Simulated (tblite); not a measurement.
Energy landscape of H2Cl (cation, charge +1), singlet: map of symmetric stretch and bend. Scanned: Cl-H bond length and H-Cl-H angle.

Level of theory: tblite with GFN2-xTB, 300 K electronic temperature.

Energy in mEh above the lowest grid point; x is the Cl-H bond length (Å), y the H-Cl-H angle (°).

```
|@#**#%@@@@@|
|@***#%@@@@@|
|%+=++#%@@@@|
|#+-==*#%@@@|
|*-::-=+#%@@|
|+-..:-+*#@@|
|+:  .:=+*%@|
|=.   .-=*#@|
|=.   .:=+#@|
|+:   .:=+*@|
|*-....-=+*@|
|%+::::-=+#@|
```
Scale: ten equal steps from 0.0 (start of ' ') to 77.5 (end of '@'), in the order ' .:-=+*#%@'; x runs from 1.11 to 1.77, y from 70.0 (bottom) to 180 (top).

Values above 77 mEh are shown as the top step.

Problem. Where are the minima of this surface on the grid?

Solution. Points that lie below all their neighbours on the grid: x = 1.31, y = 102.49 (0.0 mEh).
